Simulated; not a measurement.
Bonds to the group Y in adamantane-like cage (HGe)3(YGe)O6. Gas-phase values, no solvent. Each species was relaxed from one start; no search for lower structures was made at this level. Strings in code marks are SMILES.

The numbers are results of CAM-B3LYP-D3(BJ)/def2-SVP // PBE0-D3(BJ)/def2-SVP, not measurements.

```json
[
 {"species": "group removed as a radical (adamantane-like cage (HGe)3(Ge)O6, radical)", "HOMO (eV)": "–", "dipole moment (D)": "0.39", "HOMO–LUMO gap (eV)": "–"},
 {"species": "Y = ethyl", "HOMO (eV)": "-10.00", "dipole moment (D)": "1.41", "HOMO–LUMO gap (eV)": "11.09"},
 {"species": "Y = tert-butyl", "HOMO (eV)": "?", "dipole moment (D)": "1.47", "HOMO–LUMO gap (eV)": "10.58"},
 {"species": "Y = vinyl (adamantane-like cage (HGe)3(vinylGe)O6)", "HOMO (eV)": "-9.92", "dipole moment (D)": "?", "HOMO–LUMO gap (eV)": "10.29"},
 {"species": "Y = phenyl (adamantane-like cage (HGe)3(phenylGe)O6)", "HOMO (eV)": "?", "dipole moment (D)": "?", "HOMO–LUMO gap (eV)": "9.03"},
 {"species": "Y = 2,2,2-trifluoroethyl (adamantane-like cage (HGe)3(2,2,2-trifluoroethylGe)O6)", "HOMO (eV)": "-10.36", "dipole moment (D)": "1.77", "HOMO–LUMO gap (eV)": "11.22"},
 {"species": "Y = cyclopentyl", "HOMO (eV)": "-9.84", "dipole moment (D)": "–", "HOMO–LUMO gap (eV)": "10.95"},
 {"species": "Y = but-3-enyl (adamantane-like cage (HGe)3(but-3-enylGe)O6)", "HOMO (eV)": "?", "dipole moment (D)": "–", "HOMO–LUMO gap (eV)": "9.86"}
]
```

Task: Some entries are withheld; supply them.

Result: 
- Y = tert-butyl, HOMO (eV): -9.51
- Y = vinyl (adamantane-like cage (HGe)3(vinylGe)O6), dipole moment (D): 1.32
- Y = phenyl (adamantane-like cage (HGe)3(phenylGe)O6), HOMO (eV): -8.84
- Y = phenyl (adamantane-like cage (HGe)3(phenylGe)O6), dipole moment (D): 1.71
- Y = but-3-enyl (adamantane-like cage (HGe)3(but-3-enylGe)O6), HOMO (eV): -8.89
